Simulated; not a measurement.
Lv+, 115 electrons, occupied as [Rn] 5f14 6d10 7s2 7p(up 2.5, down 0.5) (fractional occupations, a model configuration).

All-electron calculation, scalar-relativistic Kohn-Sham, PBE, spin-polarised, spherical densities, finite nucleus; Fermi nuclear charge, rms radius 6.12 fm (estimated from 0.836 A^(1/3) + 0.57 fm). Program: a radial shooting solver on a logarithmic mesh with Libxc functionals.

Energy parts (eV):
part                       energy
total                 -1405328.88
kinetic                1924247.64
electron-nucleus      -3801507.73
Hartree                 491815.13
exchange-correlation    -19883.91

Orbitals (lengths in bohr, moments of r in powers of bohr; <r^-3> diverges for s and p1/2):
orbital,occ.,eigenvalue (eV),<r^2>,<r^-3>
1s up,1,-212005.0,0.0001233,-
1s down,1,-212005.0,0.0001233,-
2s up,1,-43971.46,0.001784,-
2s down,1,-43971.45,0.001784,-
2p up,3,-32123.60,0.001944,138300
2p down,3,-32123.59,0.001944,138300
3s up,1,-11902.85,0.01171,-
3s down,1,-11902.84,0.01171,-
3p up,3,-8758.854,0.01456,36990
3p down,3,-8758.842,0.01456,36990
3d up,5,-6993.581,0.01255,3062
3d down,5,-6993.571,0.01255,3062
4s up,1,-3475.791,0.05225,-
4s down,1,-3475.775,0.05225,-
4p up,3,-2460.396,0.06798,10910
4p down,3,-2460.380,0.06798,10910
4d up,5,-1790.021,0.07352,856.1
4d down,5,-1790.004,0.07352,856.1
4f up,7,-1186.864,0.06583,200.9
4f down,7,-1186.848,0.06582,200.9
5s up,1,-946.7255,0.1988,-
5s down,1,-946.6948,0.1988,-
5p up,3,-605.6624,0.2723,3205
5p down,3,-605.6349,0.2723,3205
5d up,5,-357.9405,0.3458,225.1
5d down,5,-357.9057,0.3458,225.2
6s up,1,-198.9197,0.7872,-
6s down,1,-198.8396,0.7872,-
5f up,7,-133.7984,0.4729,40.59
5f down,7,-133.7504,0.4729,40.60
6p up,3,-102.3280,1.231,707.7
6p down,3,-102.2562,1.230,707.9
6d up,5,-34.3961,2.249,33.34
6d down,5,-34.1160,2.211,33.81
7s up,1,-29.5413,4.226,-
7s down,1,-28.6665,4.146,-
7p up,2.5,-12.5860,8.941,76.62
7p down,0.5,-11.3037,9.156,76.73

The highest occupied level is 7p down at -11.304 eV. The density falls to 0.001 e/bohr^3 at r = 4.50 bohr.

Timing: the run behind this needed 0.43 s of wall time on one thread of Intel Xeon Platinum 8488C. The host was shared with other jobs, which can slow a run.
